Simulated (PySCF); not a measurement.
Mayer bond orders and bond lengths

C5H5P2 (charge -1).
Numbering: `[CH2:1]=[CH:2][c:3]1[p:4][cH:5][cH:6][p-:7]1` (hydrogens: H8, H9 on C1; H10 on C2; H11 on C5; H12 on C6)

Geometry (GFN2-xTB, Å), atoms numbered from 1 in this order:
```
atom  x, y, z in Å
C1    -2.547   -0.227    0.508
C2    -1.614    0.469   -0.144
C3    -0.202    0.211   -0.136
P4     0.867    1.250   -1.064
C5     2.303    0.389   -0.602
C6     2.153   -0.689    0.234
P7     0.549   -1.101    0.758
H8    -2.274   -1.075    1.115
H9    -3.596    0.026    0.456
H10   -1.915    1.321   -0.750
H11    3.274    0.704   -0.969
H12    3.003   -1.278    0.566
```

Bond orders from the PBE0/pcSseg-1 density (PySCF). The structure is a single GFN2-xTB conformer in the gas phase; no vibrational or solvent corrections. The pcSseg-1 basis has no diffuse functions, a weakness for an anion.

Problem. Where do the orders between heavy atoms depart from those drawn in the SMILES?

Solution. The largest departure is 0.265, at C3–P4 (drawn aromatic, 1.235), counting aromatic bonds as 1.5. Drawn single, order above 1.12: C2–C3 (1.163). The bonds drawn aromatic range from 1.24 to 1.50. The SMILES, with its formal charges, is one Lewis structure only.

Problem. Set the Mayer orders of the bonds between heavy atoms beside their lengths.

Solution. 
| bond | drawn as | length (Å) | Mayer order |
| --- | --- | --- | --- |
| C1–C2 | double | 1.334 | 1.867 |
| C2–C3 | single | 1.436 | 1.163 |
| C3–P4 | aromatic | 1.756 | 1.235 |
| P4–C5 | aromatic | 1.736 | 1.273 |
| C5–C6 | aromatic | 1.373 | 1.497 |
| C6–P7 | aromatic | 1.737 | 1.280 |
| P7–C3 | aromatic | 1.756 | 1.240 |

By pair of heavy elements: C–C: lowest C2–C3 (1.163, 1.436 Å), highest C1–C2 (1.867, 1.334 Å). C–P: lowest C3–P4 (1.235, 1.756 Å), highest C6–P7 (1.280, 1.737 Å).

Problem. And the bonds to hydrogen?

Solution. C–H: 0.94 to 0.96 (5 bonds).

Problem. Sum the orders of all bonds at each heavy atom with more than one neighbour and set the sums beside the valence in the SMILES.

Solution. C1 3.764 (drawn 4), C2 3.986 (drawn 4), C3 3.638 (drawn 4), P4 2.508 (drawn 3), C5 3.726 (drawn 4), C6 3.733 (drawn 4), P7 2.520 (drawn 2). Orders between atoms that aren't bonded are not in these sums.

The Mayer order sums products of elements of PS (density times overlap matrix) between the two atoms' basis functions, so it depends on the basis set.

Timing: the PBE0/pcSseg-1 NMR shielding run behind this (12 atoms in its input) took 16 s on one thread of Arm Neoverse V2, with a peak memory of 0.72 GiB. The host was shared with other jobs, which can slow a run.
